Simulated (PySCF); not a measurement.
Someone meant to run PySCF with HF/def2-SVP on Cd, singlet (core potentials on Cd).

Here is a job for PySCF.
```python
from pyscf import gto, scf

mol = gto.M(
    atom='''
Cd    0.00000000    0.00000000    0.00000000
''',
    basis='def2-svp',
    ecp={'Cd': 'def2-svp'},
    verbose=4,
)

mf = scf.RHF(mol)
mf.max_cycle = 2
mf.kernel()
```

It wrote (shortened):

```
PySCF version 2.14.0

[INPUT] verbose = 4
[INPUT] num. atoms = 1
[INPUT] num. electrons = 20
[INPUT] charge = 0
[INPUT] spin (= nelec alpha-beta = 2S) = 0
[INPUT] symmetry False subgroup None
[INPUT] Mole.unit = angstrom
[INPUT] Symbol           X                Y                Z      unit          X                Y                Z       unit  Magmom
[INPUT]  1 Cd     0.000000000000   0.000000000000   0.000000000000 AA    0.000000000000   0.000000000000   0.000000000000 Bohr   0.0

nuclear repulsion = 0
number of shells = 11
number of NR pGTOs = 57
number of NR cGTOs = 31
basis = def2-svp
ecp = {'Cd': 'def2-svp'}

******** <class 'pyscf.scf.hf.RHF'> ********
method = RHF
initial guess = minao
damping factor = 0
level_shift factor = 0
DIIS = <class 'pyscf.scf.diis.CDIIS'>
diis_start_cycle = 1
diis_space = 8
diis_damp = 0
SCF conv_tol = 1e-09
SCF conv_tol_grad = None
SCF max_cycles = 2
direct_scf = True
direct_scf_tol = 1e-13
Set gradient conv threshold to 3.16228e-05
Initial guess from minao.
init E= -152.216010506294
  HOMO = -0.888066061092153  LUMO = -0.389284119232809  gap/eV = 13.57255
cycle= 1 E= -166.485395830395  delta_E= -14.3  |g|= 1.31  |ddm|= 2.86
  HOMO = -0.190078220375121  LUMO = 0.0950384816678215  gap/eV = 7.75842
cycle= 2 E= -166.762839319314  delta_E= -0.277  |g|= 0.697  |ddm|= 2.97
SCF not converged.
SCF energy = -166.762839319314
```

Question: Diagnose this run.

Answer: max_cycle is too small for the SCF. The run doesn't converge: `SCF not converged.`. Mend: leave the default of 50.
```diff
 mf = scf.RHF(mol)
-mf.max_cycle = 2
 mf.kernel()
```
The mended run converges to -166.84661 Eh.
